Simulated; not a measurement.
Reactions of C$_{3}$H$_{7}$FO, SMILES `CCOCF`.

Program: an electronic-structure code. Geometries: PBE0-D4/def2-TZVP. ΔE: electronic, gas phase. CBS: MP2 limit from def2 TZ/QZ plus the TZ coupled-cluster correction, frozen cores. This one scheme is used for every species. Functionals use def2-TZVPP. Each species was taken in one conformer, which may not be the lowest.

| reaction | r2SCAN-D4 (eV) | CCSD(T)/CBS(def2) (eV) |
| --- | --- | --- |
| `CCOCF` → `OCCCF` | 0.04 | -0.04 |
| `CCOCF` + H–F → `FCF` + `CCO` | 0.17 | 0.26 |
| `CCOCF` → `[CH]F` + `CCO` | 4.10 | 3.83 |
| `CCOCF` + `[NH2][AlH2]` → `CC[NH][AlH2]` + `OCF` | 0.09 | 0.06 |
| `CCOCF` → `OCF` + `C=C` | 0.94 | 0.80 |
| `CCOCF` + `O[SiH](F)S` → `CS[SiH](O)F` + `COCF` | 0.26 | 0.27 |
| `CCOCF` + `N=CCl` → `FC/N=C/Cl` + `CCO` | -0.01 | -0.01 |
| `CCOCF` → `CC(C)(O)F` | -0.80 | -0.81 |

Largest T1 diagnostic: 0.018, for `[CH]F`.

Wall-clock times of runs on species here: PBE0-D4/def2-TZVP vibrational analysis (14 runs), 1.2 s to 3.7 min each. They ran on 2 to 4 threads of various AMD EPYC and Arm Neoverse processors (where recorded). Some shared hosts; development build.
